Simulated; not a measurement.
The same atomization along the group O, S, Se, Te.

Isolated molecules relaxed with PBE0-D4/def2-TZVP; ΔE leaves out vibrations. CBS: MP2 limit from def2 TZ/QZ plus the TZ coupled-cluster correction, frozen cores. This one scheme is used for every species, atoms too. For atomizations the MP2-based limit and the directly extrapolated one differ by several kJ/mol either way, and by 10 to 25 for some Ge, Se and Sn compounds, so smaller differences from it don't rank the levels. DFT in def2-TZVPP. No spin–orbit coupling; open shells (•) take unrestricted orbitals. Spin–orbit coupling would lower the free atoms: a little for C, O, S, Si; clearly for Se; strongly for Te. Elements past krypton have def2 core potentials. For Se, Te outer-core shells are correlated without core-valence functions, so the limit isn't a true one: a few kJ/mol of doubt a bond, and 10 to 20 or more in all where bonds break to atoms. Scalar relativity is left out up to krypton. One conformer a species, not always the lowest.

```csv
reaction,CCSD(T)/CBS(def2) (eV)
`OC[SiH2][SiH3]` → C• + 8 H• + O• + 2 Si•,?
`[SiH3][SiH2]CS` → C• + 8 H• + S• + 2 Si•,38.84
`[SiH3][SiH2]C[SeH]` → C• + 8 H• + Se• + 2 Si•,38.21
`[SiH3][SiH2]C[TeH]` → C• + 8 H• + Te• + 2 Si•,37.56
```

(1) Fill in the missing values. (An estimate is asked.)

Largest T1 diagnostic: 0.012, for `OC[SiH2][SiH3]`.

Answers

(1) The calculation gave: `OC[SiH2][SiH3]` → C• + 8 H• + O• + 2 Si•: +40.37 eV.

Wall times of runs on species here (12 atoms): PBE0-D4/def2-TZVPP single point (4 runs), 1.6 to 3.9 s each; PBE0-D4/def2-TZVP relaxation (4 runs), 13 to 35 s each; PBE0-D4/def2-TZVP vibrational analysis, 81 s; CCSD(T)/def2-TZVPP single point (4 runs), 53 s to 3.8 min each. They ran on 4 threads of various AMD EPYC, Arm Neoverse and Intel Xeon processors. The hosts were shared, so the times are rough. The program was a development build.
